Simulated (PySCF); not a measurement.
A PySCF script (with the pyscf-properties extension) for the NMR shieldings of SMILES C(CC#C)[SiH](C)C, C6H12Si, on a GFN2-xTB geometry:

```python
import basis_set_exchange as bse
import numpy as np
from pyscf import gto, dft
from pyscf.prop import nmr

atoms = """
C     3.946929   -0.188580    1.200542
C     2.855654    0.241512    0.962666
C     1.523749    0.715804    0.647211
C     0.746030   -0.319840   -0.170734
Si   -1.008103    0.268044   -0.642877
C    -1.816160   -1.046363   -1.752808
C    -2.062370    0.519207    0.922373
H     4.907364   -0.550589    1.417077
H     0.994854    0.929185    1.579967
H     1.605228    1.649971    0.084587
H     0.695918   -1.248411    0.401733
H     1.316080   -0.549018   -1.072991
H    -0.903868    1.547607   -1.371679
H    -1.899261   -2.002344   -1.243899
H    -2.816014   -0.745793   -2.049152
H    -1.240400   -1.207784   -2.658631
H    -2.127877   -0.392976    1.509674
H    -3.075397    0.814200    0.665304
H    -1.652159    1.293297    1.564176
"""
names = dict.fromkeys(["C", "Si", "H"], "pcSseg-1")
basis = {el: gto.basis.parse(bse.get_basis(n, elements=[el], fmt="nwchem")) for el, n in names.items()}
mol = gto.M(atom=atoms, basis=basis, charge=0, verbose=0)
mf = dft.RKS(mol, xc="PBE0")
mf.grids.level = 2
mf.grids.alignment = dft.numint.BLKSIZE   # the property module wants whole blocks of grid points
mf.conv_tol = 1e-9
mf.kernel()

calc = nmr.RKS(mf)   # GIAO
C = mf.mo_coeff
Co = C[:, mf.mo_occ > 0]
resp = mf.gen_response(singlet=True, hermi=2)
def vind(x):   # induced exchange potential for any number of trial vectors
    d = np.einsum("pi,xij,qj->xpq", C, 2 * x.reshape(-1, C.shape[1], Co.shape[1]), Co, optimize=True)
    return np.einsum("xpq,pi,qj->xij", resp(d - d.transpose(0, 2, 1)), C, Co, optimize=True).ravel()
mo1, _ = nmr.rhf.solve_mo1(calc, with_cphf=vind)
sigma = calc.kernel(mo1)
for i, s in enumerate(sigma):   # ppm
    print("%2d %-2s %9.2f" % (i, mol.atom_pure_symbol(i), np.trace(s) / 3))
```

Task: What does it print?

Result: 
```
 0 C     112.80
 1 C      95.48
 2 C     170.32
 3 C     167.23
 4 Si    364.98
 5 C     190.07
 6 C     191.71
 7 H      30.30
 8 H      29.55
 9 H      29.56
10 H      30.81
11 H      30.69
12 H      27.43
13 H      31.67
14 H      31.63
15 H      31.60
16 H      31.81
17 H      31.63
18 H      31.55
```

These numbers come from an equivalent density-fitted implementation of the same equations, which agrees with the script to about 0.01 ppm for H and up to a few tenths of a ppm for heavy atoms, so last digits may differ.

Task: Turn these shieldings into chemical shifts. References, each an isolated molecule treated in the same way: $^{13}$C (σ = 186.93 ppm) and $^{29}$Si (σ = 349.16 ppm) and $^{1}$H (σ = 31.72 ppm) against TMS.

Result: Averaging equivalent atoms: C 1: 91.4; C 0: 74.1; C 3: 19.7; C 2: 16.6; C 5/6: -4.0; Si 4: -15.8; H 12: 4.28; H 8/9: 2.16; H 7: 1.42; H 10/11: 0.96; H 13/14/15/16/17/18: 0.07 ppm. 

Size and cost of the density-fitted run: 186 basis functions, 46 s wall time on 1 thread of an Arm Neoverse N1, shared host.
